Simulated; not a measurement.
```xyz
9

C     1.420   -0.439    0.398
C     0.098   -0.515    0.537
Si   -1.052    0.527   -0.448
F    -0.204    1.365   -1.500
F    -2.060   -0.390   -1.266
H     1.880    0.238   -0.316
H     2.098   -1.050    0.987
H    -0.311   -1.210    1.268
H    -1.869    1.472    0.339
```

Charge 0, multiplicity 1.

Task: List the CAM-B3LYP/def2-TZVPP orbital energies in eV. (An estimate is asked.)

Result: Computed: Occupied: -1802.67, -673.67, -673.60, -279.58, -279.08, -147.04, -102.44, -102.39, -102.32, -35.06, -34.55, -23.62, -18.68, -17.27, -15.68, -15.39, -15.09, -14.46, -13.88, -13.63, -13.53, -12.41, -10.72, -9.95. Lowest empty: 0.12, 1.75, 2.58, 2.68, 3.32, 3.59, 4.29, 4.53.
